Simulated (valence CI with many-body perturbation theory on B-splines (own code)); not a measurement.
**Level structure of Db72+**

Calculated by relativistic CI+MBPT: five valence electrons over a frozen Dirac-Fock core [Ar] 3d10, radial functions for each j: 9 s, 9 p, 8 d, 6 f, 3 g, 1 h, with the one-electron correlation potential Σ1 (screened to all orders), the two-electron term Σ2, the three-electron term Σ3, Breit, model QED; selected single and double excitations, second order for the rest (own B-spline code, finite nucleus).

The last digits are not significant, and no measured levels were compared; by estimate large intervals hold to a few tenths of a per cent, small ones and those within an open d or f shell to about a per cent. Among the levels kept, up to 560 cm⁻¹ of a level comes from second order outside the variational space, and about a tenth of that is noise between levels of different J, which matters for small intervals.

Levels 46 to 60 of 60, with energies above the lowest level, (4s^2 4p1/2^2 4p3/2) J=3/2. "Leading %" is the weight of the configuration and term that name the level; weights of strongly mixed levels are sums over their largest components and can fall short. In the jj column 3d3/2^4 stands for four electrons in 3d with j = 3/2. Lifetimes count E1, E2, E3, M1 and M2 decay at the calculated energies, and are blank where another channel may lead or the interval is too uncertain; long ones can be off by a factor of two.

```csv
No.,Configuration,Term,J,E (× 10³ cm⁻¹),Leading %,Leading jj,Second component,Lifetime
46,4s2 4p 4d2,4G°,7/2,10569,44,4s^2 4p1/2 4d3/2 4d5/2 (86 %),13 % 4s2 4p 4d2 2G°,1.14 ps
47,4s2 4p 4d2,2D°,5/2,10592,21,4s^2 4p1/2 4d3/2 4d5/2 (88 %),18 % 4s2 4p 4d2 4F°,553 fs
48,4s2 4p 4d2,2H°,9/2,10599,44,4s^2 4p1/2 4d3/2 4d5/2 (77 %),23 % 4s2 4p 4d2 2G°,2.46 ps
49,4s2 4p 4d2,4D°,3/2,10634,40,4s^2 4p1/2 4d3/2 4d5/2 (95 %),18 % 4s2 4p 4d2 2D°,519 fs
50,4s2 4p 4d2,4P°,1/2,10654,49,4s^2 4p1/2 4d3/2 4d5/2 (99 %),28 % 4s2 4p 4d2 4D°,529 fs
51,4s2 4p2 4f,4G°,5/2,10781,39,4s^2 4p1/2 4p3/2 4f5/2 (84 %),24 % 4s2 4p2 4f 2D°,433 fs
52,4s2 4p2 4f,4G°,7/2,10782,40,4s^2 4p1/2 4p3/2 4f5/2 (80 %),38 % 4s2 4p2 4f 2G°,249 fs
53,4s2 4p2 4f,2G°,7/2,10792,26,4s^2 4p1/2 4p3/2 4f5/2 (55 %),16 % 4s2 4p 4d2 2F°,70.8 fs
54,4s2 4p2 4f,4F°,3/2,10804,71,4s^2 4p1/2 4p3/2 4f5/2 (97 %),13 % 4s2 4p2 4f 2D°,648 fs
55,4s2 4p2 4f,2F°,5/2,10813,32,4s^2 4p1/2 4p3/2 4f5/2 (55 %),9 % 4s2 4p2 4f 4F°,70.4 fs
56,4s2 4p2 4f,2D°,3/2,10902,22,4s^2 4p1/2 4d3/2 4d5/2 (56 %),16 % 4s2 4p 4d2 2P°,52.8 fs
57,4s2 4p2 4f,2H°,9/2,10913,39,4s^2 4p1/2 4p3/2 4f5/2 (73 %),20 % 4s2 4p2 4f 4G°,387 fs
58,4s2 4p2 4f,2F°,5/2,10929,25,4s^2 4p1/2 4p3/2 4f5/2 (49 %),10 % 4s2 4p 4d2 4F°,58.6 fs
59,4s2 4p2 4f,2P°,1/2,10946,64,4s^2 4p1/2 4p3/2 4f5/2 (99 %),35 % 4s2 4p2 4f 4D°,853 fs
60,4s2 4p2 4f,2D°,3/2,10948,30,4s^2 4p1/2 4p3/2 4f5/2 (58 %),18 % 4s2 4p2 4f 4D°,75.5 fs
```

Where two levels of one J and parity lie close, their mixing, g and order are uncertain.

Timing: the calculation behind this needed 3.8 min of wall time on one thread of Intel Xeon Platinum 8488C (Sapphire Rapids). The host was shared with other jobs.
